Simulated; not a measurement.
Reactions of `C[O][GeH]([CH3])[SH]`.

Isolated molecules relaxed with PBE0-D4/def2-TZVP; ΔE leaves out vibrations. CBS: MP2 limit from def2 TZ/QZ plus the TZ coupled-cluster correction, frozen cores. This one scheme is used for every species. DFT in def2-TZVPP. B3LYP here is the variant with VWN-RPA as its local correlation; programs differ in this. def2 core potentials past Kr. For Ge, Se, Sn outer-core shells are correlated without core-valence functions, which leaves a few kJ/mol of doubt a bond. Scalar relativity is left out up to krypton. One conformer a species, not always the lowest.

| reaction | MP2/CBS(def2) (kJ/mol) | B3LYP-D4 (kJ/mol) |
| --- | --- | --- |
| `C[O][GeH]([CH3])[SH]` + `F[C@H]1[SiH2][C@@H]1F` → `C[O][Ge]([CH3])([F])[SH]` + `FC1C[SiH2]1` | -199 | -180 |
| `C[O][GeH]([CH3])[SH]` + `[CH3][SnH]([F])[NH]C(C)(C)C` → `C[O][GeH]([CH3])[NH]C(C)(C)C` + `[CH3][SnH]([F])[SH]` | -23 | -26 |
| `C[O][GeH]([CH3])[SH]` + `[SiH3]BCl` → `C[O][GeH]([CH3])[SiH3]` + `SBCl` | -57 | -57 |
| `C[O][GeH]([CH3])[SH]` + `[AlH2][SiH2]Cl` → `[CH3][GeH]([SH])[Cl]` + `CO[SiH2][AlH2]` | -29 | -33 |
| `C[O][GeH]([CH3])[SH]` + H–F → `[CH3][GeH]([F])[SH]` + CH₃OH | -21 | -33 |
| `C[O][GeH]([CH3])[SH]` + `C[O][GeH]([Cl])[SeH]` → `C[O][GeH]([SH])[O]C` + `[CH3][GeH]([Cl])[SeH]` | -4 | -2 |
| `C[O][GeH]([CH3])[SH]` + `[F][Al]([SiH3])[Cl]` → `[CH3][GeH]([SiH3])[SH]` + `C[O][Al]([F])[Cl]` | -100 | -95 |
| `C[O][GeH]([CH3])[SH]` + `C#CC(C)(F)Cl` → `C[O][GeH]([SH])[Cl]` + `C#CC(C)(C)F` | -119 | -119 |
| `C[O][GeH]([CH3])[SH]` + `C=NC(=N)O` → `C=N/C(O)=N\C` + `C[O][GeH2][SH]` | 75 | 65 |
| `C[O][GeH]([CH3])[SH]` + `NC(F)=C=O` → `C[O][GeH]([F])[SH]` + `CC(N)=C=O` | -145 | -129 |

Question: Give the CCSD(T)/CBS values in the same order. (Estimate.)

Answer: Computed: -189, -24, -55, -29, -26, -4, -94, -119, 73, -137 kJ/mol.

Largest T1 diagnostic: 0.016, for `NC(F)=C=O`.

Wall times of runs on species here (2 to 26 atoms): PBE0-D4/def2-TZVPP single point (31 runs), 0.15 to 13 s each on 2 to 6 threads, plus one NVIDIA H100 GPU for 5 of the runs; PBE0-D4/def2-TZVP vibrational analysis (20 runs), 1.2 s to 4.6 min each on 2 to 4 threads, plus one NVIDIA H100 GPU for 2 of the runs. They ran on various AMD EPYC, Arm Neoverse and Intel Xeon processors (where recorded). Some hosts and some GPUs were shared, and the program was a development build.
